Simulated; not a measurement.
Reactions of C₃H₉NSi, SMILES `CC([SiH3])=CN`.

Gas-phase electronic energies from the program, PBE0-D4/def2-TZVP geometries. CCSD(T)/CBS is the MP2 limit (def2-TZVPP, def2-QZVPP) plus CCSD(T) − MP2 in def2-TZVPP, frozen cores. This one scheme is used for every species, atoms too. Double bonds are as drawn, so ΔE can hold a change between cis and trans. No spin–orbit coupling; open shells (•) take unrestricted orbitals. Spin–orbit coupling would lower the free atoms: a little for C, Si. For Ge, Se outer-core shells are correlated without core-valence functions, so the limit isn't a true one: a few kJ/mol of doubt a bond, and 10 to 20 or more in all where bonds break to atoms. Scalar relativity is left out up to krypton. One conformer a species, not always the lowest.

(1) Order these by ΔE at CCSD(T)/CBS, lowest first. (An estimate is asked.)
A. `C/C([SiH3])=C\N` + `CC(=N)S` → `C/N=C(\C)S` + `N/C=C/[SiH3]`
B. `C/C([SiH3])=C\N` + `O[SiH2][SeH]` → `O[SiH2][Se][SiH3]` + `C/C=C/N`
C. `C/C([SiH3])=C\N` → 3 C• + 9 H• + N• + Si•
D. `C/C([SiH3])=C\N` + `COB(N)O` → `COB(N)O[SiH3]` + `C/C=C/N`
E. `C/C([SiH3])=C\N` → `CC(=N)C[SiH3]`
F. `C/C([SiH3])=C\N` + `C[NH][AlH][F]` → `C[N]([SiH3])[AlH][F]` + `C/C=C/N`
G. `C/C([SiH3])=C\N` + H–F → `C/C(F)=C/N` + SiH₄
H. `C/C([SiH3])=C\N` + `C[O][GeH2][CH3]` → `C[O][GeH]([CH3])[SiH3]` + `C/C=C/N`

Largest T1 diagnostic: 0.013, for `CC(=N)S`.

## Answers

(1) D (-0.80 eV), B (-0.58 eV), F (-0.39 eV), E (-0.15 eV), H (-0.01 eV), A (+0.35 eV), G (+0.82 eV), C (+53.98 eV).

Wall-clock times of runs on species here (2 to 15 atoms): PBE0-D4/def2-TZVPP single point (17 runs), 0.15 to 13 s each on 2 to 4 threads, plus one NVIDIA H100 GPU for one of the runs; PBE0-D4/def2-TZVP vibrational analysis (10 runs), 1.2 s to 4.6 min each on 2 to 4 threads, plus one NVIDIA H100 GPU for one of the runs. They ran on various AMD EPYC, Arm Neoverse and Intel Xeon processors (where recorded). Some hosts and some GPUs were shared, and the program was a development build.
